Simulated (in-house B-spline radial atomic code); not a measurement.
Whole-atom quantities along the 21-electron series, configuration [Ar] 3d3. Breit and QED terms are first order and not part of the total energy; the density at the nucleus is averaged over the nuclear charge. Computed with a radial B-spline atomic code at the basis-set limit: Dirac-Hartree-Fock, average of the configuration, finite nuclei.

| ion | Z | E/Z² (Eh) | Σ<r²> (bohr²) | n(0)/Z³ (bohr⁻³) | Lamb diamagnetic shielding (ppm) | repulsion over attraction | Breit energy (eV) | self-energy (eV) | vacuum polarisation (eV) | Dirac less non-relativistic energy (Eh) |
| --- | --- | --- | --- | --- | --- | --- | --- | --- | --- | --- |
| Bk76+ | 97 | -2.6954 | 0.23604 | 8.8997 | 11186.6 | 0.038508 | 1037.99 | 1151.42 | -296.07 | -2945.35 |
| Cf77+ | 98 | ? | ? | ? | ? | ? | ? | ? | ? | ? |
| Es78+ | 99 | ? | ? | ? | ? | ? | ? | ? | ? | ? |
| Fm79+ | 100 | -2.7304 | 0.21768 | 10.363 | 11832.3 | 0.036909 | 1157.9 | 1322.27 | -357.81 | -3414.69 |
| Md80+ | 101 | -2.7425 | 0.21196 | 10.937 | 12058.9 | 0.036387 | 1200.47 | 1384.54 | -381.33 | -3585.54 |
| No81+ | 102 | -2.7549 | 0.20642 | 11.549 | 12291.7 | 0.035869 | 1244.41 | 1449.76 | -406.47 | -3764.06 |
| Lr82+ | 103 | ? | ? | ? | ? | ? | ? | ? | ? | ? |
| Rf83+ | 104 | -2.7804 | 0.19586 | 12.837 | 12776 | 0.034851 | 1336.59 | 1589.9 | -461.84 | -4145.02 |
| Db84+ | 105 | -2.7936 | 0.19082 | 13.581 | 13029.1 | 0.034347 | 1385 | 1665.4 | -492.63 | -4348.71 |
| Sg85+ | 106 | -2.807 | 0.18594 | 14.379 | 13289.8 | 0.033848 | 1435.02 | 1744.92 | -525.62 | -4561.61 |
| Bh86+ | 107 | -2.8208 | 0.18121 | 15.234 | 13558.7 | 0.033351 | 1486.73 | 1828.78 | -560.98 | -4784.14 |

Task: Fill in the row of Cf77+.

Result: E/Z² (Eh): -2.7068; Σ<r²> (bohr²): 0.22972; n(0)/Z³ (bohr⁻³): 9.3527; Lamb diamagnetic shielding (ppm): 11396.5; repulsion over attraction: 0.037969; Breit energy (eV): 1076.71; self-energy (eV): 1205.88; vacuum polarisation (eV): -315.31; Dirac less non-relativistic energy (Eh): -3094.95.

Task: Fill in the row of Es78+.

Result: E/Z² (Eh): -2.7185; Σ<r²> (bohr²): 0.2236; n(0)/Z³ (bohr⁻³): 9.858; Lamb diamagnetic shielding (ppm): 11611.8; repulsion over attraction: 0.037436; Breit energy (eV): 1116.68; self-energy (eV): 1262.78; vacuum polarisation (eV): -335.92; Dirac less non-relativistic energy (Eh): -3251.43.

Task: Fill in the row of Lr82+.

Result: E/Z² (Eh): -2.7675; Σ<r²> (bohr²): 0.20105; n(0)/Z³ (bohr⁻³): 12.141; Lamb diamagnetic shielding (ppm): 12530; repulsion over attraction: 0.035359; Breit energy (eV): 1289.73; self-energy (eV): 1518.11; vacuum polarisation (eV): -433.09; Dirac less non-relativistic energy (Eh): -3950.11.

Task: With what power of Z does the column «vacuum polarisation (eV)» change over this range?

Result: A fit of the logarithm of its size against log Z from Z = 97 to 107 has slope 6.51.

Run times: 22 timed runs behind this took 0.03 to 0.89 s of wall time each (median 0.26 s), on one thread (processor not recorded).
